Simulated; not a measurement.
Diborane 1,1-di Et (C₄H₁₄B₂). The state is a singlet with charge 0. Geometry B3LYP-D4/def2-SVP.

```xyz
20

B     0.160    0.137    0.316
B     0.311    1.880    0.765
C     0.587   -0.391   -1.120
C     1.187    0.602   -2.119
C    -0.423   -0.858    1.412
C    -1.697   -1.593    0.965
H     1.161    0.897    0.862
H     0.749    2.686   -0.012
H    -0.037    2.200    1.872
H    -0.660    1.233    0.190
H     1.289   -1.232   -0.954
H    -0.304   -0.875   -1.566
H     1.448    0.115   -3.073
H     0.486    1.421   -2.349
H     2.105    1.070   -1.726
H    -0.615   -0.329    2.361
H     0.361   -1.607    1.638
H    -2.076   -2.269    1.748
H    -1.524   -2.202    0.063
H    -2.509   -0.884    0.727
```

Another isomer (singlet) lies 0.91 eV lower at PBE0-D4/def2-TZVP; other spin states weren't run for this one.

(1) Estimate the orbital energies around the gap (eV) with HF/STO-3G, revPBE-D4/def2-TZVP, r2SCAN-D4/def2-TZVP, PBE0-D4/def2-TZVP, BHLYP-D4/def2-TZVP.

Answers

(1) 
| orbital | HF/STO-3G | revPBE-D4/def2-TZVP | r2SCAN-D4/def2-TZVP | PBE0-D4/def2-TZVP | BHLYP-D4/def2-TZVP |
| --- | --- | --- | --- | --- | --- |
| HOMO−5 | -12.81 | -8.72 | -9.09 | -10.19 | -11.55 |
| HOMO−4 | -12.36 | -8.36 | -8.72 | -9.81 | -11.17 |
| HOMO−3 | -12.21 | -8.14 | -8.50 | -9.59 | -10.98 |
| HOMO−2 | -12.03 | -7.97 | -8.32 | -9.41 | -10.79 |
| HOMO−1 | -11.15 | -7.45 | -7.77 | -8.84 | -10.17 |
| HOMO | -10.66 | -6.96 | -7.28 | -8.35 | -9.68 |
| LUMO | 7.18 | -1.27 | -1.03 | -0.38 | 0.71 |
| LUMO+1 | 13.41 | -0.02 | 0.49 | 0.64 | 1.21 |
| LUMO+2 | 15.14 | 0.91 | 1.58 | 1.61 | 2.17 |
| LUMO+3 | 16.76 | 1.01 | 1.64 | 1.75 | 2.34 |
| LUMO+4 | 16.90 | 1.16 | 1.90 | 1.85 | 2.42 |
| LUMO+5 | 17.08 | 1.63 | 2.26 | 2.37 | 3.02 |

Time and hardware: 5 timed runs behind this (inputs of 20 atoms) needed 0.3 to 7 s of wall time each (median 4.5 s), on 4 threads of Intel Xeon at 2.8 GHz. Of these: revPBE-D4/def2-TZVP single point, 2.8 s; r2SCAN-D4/def2-TZVP single point, 4.5 s; BHLYP-D4/def2-TZVP single point, 4.6 s; PBE0-D4/def2-TZVP single point, 7 s. Launch command: `dft run in.yaml --threads 4 --pin off --events-out ev --progress --plain --max-ram 4787MiB`. Each time covers all that its run computed. The hosts were shared with other jobs. The program was a development build.
